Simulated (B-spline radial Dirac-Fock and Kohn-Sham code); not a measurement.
Core and valence levels of Pa⁵¹⁺

System: Pa⁵¹⁺, configuration 1s2 2s2 2p6 3s2 3p6 3d10 4s2 4p6 4d4; nuclear rms radius 5.6995 fm (A = 231).

Calculated with an atomic code on a B-spline grid, using multi-electron Dirac-Fock with separately optimised hole states, Breit and Lamb-shift corrections added in first order. Electron correlation is not included. Energies are counted from the vacuum level.

All terms are in eV, carry their sign (relaxation lowers the binding energy) and add up to the binding energy; ⟨r⟩ is the mean radius of the orbital in the initial state.

| subshell | −ε (Koopmans) | relaxation | Gaunt | retardation | QED | binding energy | ⟨r⟩ (bohr) |
| --- | --- | --- | --- | --- | --- | --- | --- |
| 1s | 116046.3 | -68.38 | -514.55 | 50.06 | -246.26 | 115267.2 | 0.014 |
| 2s | 23907.6 | -28.24 | -63.63 | 5.06 | -40.49 | 23780.3 | 0.057 |
| 2p1/2 | 23114.7 | -33.63 | -105.61 | 10.17 | -2.96 | 22982.7 | 0.047 |
| 2p3/2 | 19482.1 | -28.15 | -67.93 | 15.85 | -5.22 | 19396.6 | 0.057 |
| 3s | 7976.9 | -7.48 | -13.78 | 1.17 | -9.78 | 7947.1 | 0.148 |
| 3p1/2 | 7624.6 | -8.51 | -22.30 | 1.86 | -1.02 | 7594.7 | 0.139 |
| 3p3/2 | 6758.2 | -6.88 | -14.22 | 3.44 | -1.46 | 6739.1 | 0.156 |
| 3d3/2 | 6210.6 | -9.10 | -10.25 | 0.98 | 0.67 | 6192.9 | 0.135 |
| 3d5/2 | 6034.4 | -8.44 | -7.41 | 1.08 | 0.23 | 6019.8 | 0.140 |
| 4s | 3652.2 | -1.16 | -4.48 | 0.46 | -3.12 | 3643.9 | 0.301 |
| 4p1/2 | 3486.6 | -1.30 | -7.00 | 0.66 | -0.31 | 3478.7 | 0.296 |
| 4p3/2 | 3207.5 | -1.04 | -4.49 | 1.19 | -0.47 | 3202.7 | 0.322 |
| 4d | 2937.4 | -1.14 | -2.54 | 0.44 | 0.11 | 2934.3 | 0.316 |

For the deepest level, K (1s), the Breit terms make up -0.403 % of the binding energy, QED -0.214 % and orbital relaxation -0.059 %.

Spin-orbit splittings: 2p 3586.1 eV, 3p 855.6 eV, 3d 173.1 eV, 4p 275.9 eV.

Going to the tabulated ground configuration of the next ion removes an electron from N4,5 (4d), computed at 2934.3 eV. NIST lists 2968 ± 4 eV as the ionisation energy of this species (theoretical), +33.69 eV from the computed value. Where a p, d or f shell is open in either ion the computed value averages over both j values and all terms, while the table refers to the lowest levels; that difference holds spin-orbit splitting (largest in heavy or highly charged ions), term energies where several electrons share open shells, and correlation, and it can reach 10 % or more.
